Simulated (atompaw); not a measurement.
Building the PAW (atompaw) potential for iron (Fe) (PBE, scalar-relativistic).

iron (Fe), PAW, made with atompaw 4.2.0.5 (PBE, scalar-relativistic). Core [Ne], reference 3s2 3p6 3d6 4s2 4p0. Waves: 3s (bound): rc 0.95 bohr; 4s (bound): rc 1.50 bohr; 3p (bound): rc 1.20 bohr; 4p (bound, empty): rc 1.25 bohr; 3d (bound): rc 1.50 bohr; 3d channel at 1.35 Ry: rc 1.50 bohr. Local part: troulliermartins scheme with l = 3 at 0.5 Ry, radius 1.25 bohr. Core correction: smooth core density matched at 1.40 bohr. Augmentation charge: sinc compensation charge, radius 1.40 bohr; PAW radius 1.50 bohr; waves and projectors: custom rrkj gramschmidtortho.

All-electron outer shells of the reference configuration (PBE, scalar-relativistic, ld1.x):

```json
{"shell": "2s", "level (eV)": "-819.73", "outermost node (bohr)": "0.08", "outermost maximum (bohr)": "0.22"}
{"shell": "2p", "level (eV)": "-698.45", "outermost node (bohr)": "–", "outermost maximum (bohr)": "0.18"}
{"shell": "3s", "level (eV)": "-94.02", "outermost node (bohr)": "0.33", "outermost maximum (bohr)": "0.70"}
{"shell": "3p", "level (eV)": "-60.04", "outermost node (bohr)": "0.30", "outermost maximum (bohr)": "0.72"}
{"shell": "3d", "level (eV)": "-7.50", "outermost node (bohr)": "–", "outermost maximum (bohr)": "0.71"}
{"shell": "4s", "level (eV)": "-5.29", "outermost node (bohr)": "1.00", "outermost maximum (bohr)": "2.41"}
{"shell": "4p", "level (eV)": "-1.33", "outermost node (bohr)": "1.10", "outermost maximum (bohr)": "3.33"}
```

Problem. Estimate the cutoffs (Ry, on a coarse ladder) from which the occupation-weighted sum of valence levels, in a spherical-Bessel basis at the reference potential, stays within 10 and 1 mRy of its value at 400 Ry.

Solution. 70 Ry and 120 Ry.

Problem. Does the potential have ghost states?

Solution. No extra level below or beside the all-electron valence levels (s, p, d, f tested).

Problem. Is the overlap operator S = 1 + Σ q|β⟩⟨β| positive definite (Bessel basis up to 400 Ry)?

Solution. Yes: its lowest eigenvalue is 0.09 (s channel).

The atompaw run behind this took 5.1 s of wall time on one thread (processor not recorded).
